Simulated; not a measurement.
Neutral einsteinium, configuration [Hg] 5f11 6p5.5 7s2 7p0.5 (fractional occupations, a model configuration).

Calculated with a radial shooting solver on a logarithmic mesh with Libxc functionals: scalar-relativistic Kohn-Sham, PW91, spin-unpolarised, spherical densities, point nucleus.

Energy parts (Ry):
| part | energy |
|---|---|
| total | -67666.1888 |
| kinetic | 82669.8368 |
| electron-nucleus | -174138.5169 |
| Hartree | 24888.2758 |
| exchange-correlation | -1085.7844 |

Orbitals (lengths in bohr, moments of r in powers of bohr; <r^-3> diverges for s and p1/2; r(90%) holds 90 % of the orbital's charge):
orbital  occ.  eigenvalue (Ry)  <r^-3>  r(90%)      <r>
1s          2        -10244.86       -  0.0227  0.01216
2s          2        -1971.550       -  0.0801  0.05104
2p          6        -1588.023   65440  0.0799  0.04873
3s          2        -509.2575       -   0.194   0.1320
3p          6        -404.7248   16350   0.207   0.1382
3d         10        -324.9740    1686   0.195   0.1262
4s          2        -135.2277       -   0.405   0.2837
4p          6        -101.2395    4468   0.446   0.3093
4d         10        -70.86590   426.0   0.472   0.3197
4f         14        -39.95013   97.99   0.476   0.3100
5s          2        -31.06582       -   0.813   0.5771
5p          6        -20.21860    1144   0.930   0.6550
5d         10         -9.88248   91.21    1.10   0.7579
5f         11         -0.54668   10.56    1.85    1.143
6s          2         -4.49470       -    1.81    1.272
6p        5.5         -2.00207   169.7    2.35    1.620
7s          2         -0.38150       -    5.40    3.668
7p        0.5         -0.10640   8.878    9.01    5.858

The highest occupied level is 7p at -1.448 eV. The density falls to 0.001 e/bohr^3 at r = 5.19 bohr.

The run behind this took 0.39 s (wall time) on one thread (processor not recorded).
